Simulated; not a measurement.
`CC(N)([SiH3])S` → `CN(C)[SiH2]S`  (isomerisation)

Calculated with an electronic-structure code (gas phase, PBE0-D4/def2-TZVP geometries, no zero-point term in ΔE). CCSD(T)/CBS adds triple-zeta CCSD(T) − MP2 to the extrapolated MP2 energy (def2 sets, frozen cores). Functionals use def2-TZVPP. B3LYP here is the variant with VWN-RPA as its local correlation; programs differ in this. One conformer a species, not always the lowest.

`CC(N)([SiH3])S`:

Cartesian coordinates in Å:
```
C 1.471 0.318 0.474
C -0.010 0.255 0.132
N -0.776 0.178 1.345
Si -0.390 -1.248 -0.960
S -0.329 1.769 -0.908
H 2.091 0.351 -0.424
H 1.688 1.213 1.068
H 1.747 -0.556 1.067
H -0.587 0.973 1.947
H -1.772 0.159 1.166
H 0.411 -1.183 -2.207
H -1.842 -1.223 -1.290
H -0.081 -2.511 -0.236
H -1.619 1.506 -1.173
```

`CN(C)[SiH2]S`:

Cartesian coordinates in Å:
```
C -1.510 0.175 0.577
N -0.346 0.192 -0.278
C -0.307 -0.897 -1.224
Si 1.080 0.994 0.216
S 2.192 0.121 1.840
H -1.509 1.043 1.240
H -1.558 -0.727 1.202
H -2.425 0.215 -0.026
H 0.576 -0.817 -1.862
H -1.191 -0.871 -1.872
H -0.285 -1.881 -0.733
H 1.957 1.070 -0.977
H 0.714 2.321 0.766
H 2.613 -0.939 1.130
```

```json
{"level": "B3LYP", "ΔE (kJ/mol)": "-138.2"}
{"level": "SCS-MP2/def2-TZVPP", "ΔE (kJ/mol)": "-132.1"}
```

What does CCSD(T)/CBS give? (Estimate.)

Computed: -127.9 kJ/mol. The listed levels differ from it by -10.3, -4.2 kJ/mol.

Largest T1 diagnostic among the species: 0.011.

The D4 term adds +5.6 kJ/mol with B3LYP and +2.5 kJ/mol with PBE0; it sums over pairs of atoms, weighted by their polarisabilities, and B3LYP, whose exchange is more repulsive, gets the larger term. In def2-TZVPP, CCSD(T) changes the Hartree–Fock value by +24.7 kJ/mol (the triples alone add +4.7 kJ/mol) and MP2 changes it by +24.0 kJ/mol.

CCSD(T)/CBS has its own doubt, a few kJ/mol and more with outer-core shells, so smaller differences from it don't rank the levels.

Wall times of runs on species here (14 atoms): PBE0-D4/def2-TZVPP single point (2 runs), 4 to 4.1 s each; PBE0-D4/def2-TZVP relaxation (2 runs), 31 to 35 s each; CCSD(T)/def2-TZVPP single point (2 runs), 13 to 14 min each. They ran on 4 threads of Arm Neoverse V2. The hosts were shared with other jobs. The program was a development build.
